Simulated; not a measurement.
Q: The mean radii <r> (bohr) of the occupied orbitals of an atom or ion are listed with their occupations. Calculated with a radial shooting solver on a logarithmic mesh with Libxc functionals: scalar-relativistic Kohn-Sham, SOGGA, spin-unpolarised, spherical densities, finite nucleus; Fermi nuclear charge, rms radius of each element as measured or else 0.836 A^(1/3) + 0.57 fm.

orbital  occ.       <r>
1s          2  0.009303
2s          2   0.03911
2p          6   0.04013
3s          2    0.1025
3p          6    0.1132
3d         10    0.1048
4s          2    0.2186
4p          6    0.2479
4d         10    0.2563
4f         14    0.2425
5s          2    0.4292
5p          6    0.5004
5d         10    0.5623
6s          2    0.8615
5f         14    0.6558
6p          6     1.077
6d         10     1.470
7s          2     2.054
7p          3     3.271

Name the element and its charge.

A: Z = 115, moscovium, charge 0: Mc in [Rn] 5f14 6d10 7s2 7p3. The 1s radius gives Z: for a bare nucleus <r> = (2 gamma + 1)/(2Z) with gamma = sqrt(1 - (Z/c)^2), 0.009077 bohr for Z = 115, and screening makes it slightly larger (0.009303 here). The occupations add up to 115, and the charge is Z minus that.

Run time: the run behind this took 0.23 s (wall time) on one thread (processor not recorded).
